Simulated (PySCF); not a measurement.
## Radial density of Rn (radon, neutral)

r2SCANh, [Rn], closed-shell 1S. Computed with PySCF 2.14 in aug-cc-pwCVTZ-DK3 with one added diffuse shell each of s, d, f type (12s10p9d6f1g, 138 functions), with scalar relativity by spin-free X2C-1e.

| r (bohr) | 4πr²ρ (e/bohr) |
| --- | --- |
| 0.0135 | 115.4 |
| 0.0227 | 110.6 |
| 0.0382 | 158.0 |
| 0.0642 | 143.4 |
| 0.108 | 146.5 |
| 0.182 | 115.2 |
| 0.306 | 107.0 |
| 0.514 | 52.11 |
| 0.865 | 27.61 |
| 1.45 | 8.983 |
| 2.45 | 3.657 |
| 4.12 | 0.4754 |
| 6.92 | 0.007208 |

Densities and radii are taken from the X2C orbitals without a picture-change correction, which distorts them close to the nucleus.

Spin-orbit coupling, which splits the p, d and f shells strongly at this Z, is absent.
